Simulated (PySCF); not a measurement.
## Ionisation energy of Np(50+) by level of theory

Np(50+) [Kr] 4d7 [4d3/2^4 4d5/2^3, M_J = 9/2] → Np(51+) [Kr] 4d6 [4d3/2^4 4d5/2^2, M_J = 4], as a difference of total energies. Computed with PySCF 2.14 in an uncontracted even-tempered set (16 s from 7.4 bohr⁻², ratio 2.8; 14 p from 9.6 bohr⁻², ratio 2.8; 9 d from 9.6 bohr⁻², ratio 2.8; 3 f from 40 bohr⁻², ratio 3), with the two-component X2C-1e Hamiltonian. Correlated levels: [Ar] 3d10 frozen; the 90 highest virtual spinors dropped. "Screened" scales the spin-orbit matrix elements by Boettger's factors to mimic the two-electron term; Breit and QED terms are absent.

```csv
method,ionisation energy (eV)
GHF (spin-free),2914.5
GMP2 (spin-free),2914.8
GHF (screened spin-orbit),2894.5
GMP2 (screened spin-orbit),2894.4
```

Breit and QED terms and the two-electron picture change are absent.

The spin-free rows relax to the high-spin LS determinant and lack the spin-orbit shift.

The labels give the starting determinants; with spin-orbit coupling the two ends relaxed to ⟨J²⟩ = 24.75, ⟨L²⟩ = 16.56, ⟨S²⟩ = 2.62 and ⟨J²⟩ = 20.00, ⟨L²⟩ = 13.70, ⟨S²⟩ = 2.89.

For comparison: 2894 ± 4 eV (theoretical estimate listed by NIST; NIST Atomic Spectra Database, ionization energies).
